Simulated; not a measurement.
Results at the PBE0-D4/def2-TZVP geometry: size of the dipole moment (ωB97M-V/def2-TZVPP) 2.79 D; HOMO–LUMO gap (ωB97M-V/def2-TZVPP) 12.09 eV; HOMO energy (ωB97M-V/def2-TZVPP) -10.12 eV.

Each molecule was computed in one conformer, which needn't be the lowest.

(1) Which molecule gave them?
A. `CCB(N)Br`
B. `COB(S)O[SiH3]`
C. `SBCl`
D. `[SeH]B([SeH])[SeH]`

## Answers

(1) A. The others give `SBCl`: 1.52, 11.20, -10.46; `[SeH]B([SeH])[SeH]`: 1.16, 10.04, -9.20; `COB(S)O[SiH3]`: 1.63, 11.26, -9.64.

Wall times of runs on species here: PBE0-D4/def2-TZVP vibrational analysis (3 runs), 26 s to 2.9 min each. They ran on 2 to 4 threads of Arm Neoverse V2 (where recorded). Some shared hosts; development build.
